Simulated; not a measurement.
C6H18Al2, singlet, at a GFN2-xTB geometry (such geometries of metal compounds can be far from the true shape); BHLYP/STO-3G.

Here is a job for the program.
Input:
```yaml
crystal:
  periodic: [false, false, false]
  atoms:
    - {symbol: Al, position_ang: [1.30599286, -0.08017043, 0.01531952]}
    - {symbol: Al, position_ang: [-1.30736657, 0.08023569, 0.00588035]}
    - {symbol: C, position_ang: [0.00057268, 1.71120232, -0.42557750]}
    - {symbol: H, position_ang: [0.86744926, 2.19976684, 0.04693203]}
    - {symbol: H, position_ang: [-0.82879450, 2.41348977, -0.24263671]}
    - {symbol: H, position_ang: [0.18047921, 1.76550910, -1.50893771]}
    - {symbol: C, position_ang: [1.89649840, 0.01391851, 1.91168288]}
    - {symbol: H, position_ang: [1.99810478, -0.96473637, 2.39113939]}
    - {symbol: H, position_ang: [1.23044911, 0.59948281, 2.55325096]}
    - {symbol: H, position_ang: [2.88311713, 0.48529869, 1.98551552]}
    - {symbol: C, position_ang: [2.64066906, -0.01671190, -1.46120642]}
    - {symbol: H, position_ang: [3.37124156, -0.82816706, -1.36730248]}
    - {symbol: H, position_ang: [3.23062863, 0.90714505, -1.45569230]}
    - {symbol: H, position_ang: [2.22105639, -0.10462188, -2.46943529]}
    - {symbol: C, position_ang: [0.00123207, -1.70726679, -0.44013061]}
    - {symbol: H, position_ang: [-0.86805000, -2.19964010, 0.02397886]}
    - {symbol: H, position_ang: [0.82957574, -2.41122777, -0.25911420]}
    - {symbol: H, position_ang: [-0.17327223, -1.75234429, -1.52479733]}
    - {symbol: C, position_ang: [-1.90585777, -0.03170777, 1.89851792]}
    - {symbol: H, position_ang: [-2.87645765, -0.53576786, 1.96889671]}
    - {symbol: H, position_ang: [-2.04230282, 0.94360784, 2.37617745]}
    - {symbol: H, position_ang: [-1.22317578, -0.59380582, 2.54360432]}
    - {symbol: C, position_ang: [-2.63190575, 0.03050754, -1.48011790]}
    - {symbol: H, position_ang: [-3.22091924, -0.89390715, -1.48852803]}
    - {symbol: H, position_ang: [-2.20460380, 0.12908879, -2.48414934]}
    - {symbol: H, position_ang: [-3.36391944, 0.84032987, -1.38351006]}
basis:
  gaussian:
    orbitals: STO-3G
hamiltonian:
  xc: {name: BHLYP}
```

**Question.** What does the program print? Leave out banner, timings and long lists.

**Answer.** 
```
Functional definition: BHLYP
865 factors; integrals over basis functions are off by at most 6.8e-5 eV
mean field evaluation 1: about -19470.9921 eV, gradient 2.4e1 eV
mean field evaluation 2: about -19472.4558 eV, gradient 1.2e1 eV
mean field evaluation 4: about -19472.8588 eV, gradient 3.3e-1 eV
mean field evaluation 8: about -19472.8495 eV, gradient 1.5e-2 eV
mean field -19472.84953320 eV, -715.6140211736 hartree, gradient 6.0e-5 eV, S^2 0.000000; 0 other end points of the search recorded, 0 dependent functions left out
reference -19472.84973307 eV, -715.6140285188 hartree; 40, 40 occupied and 26, 26 virtual orbitals, 865 factors
Total energy: -19472.84973307 eV, -715.6140285188 hartree
```
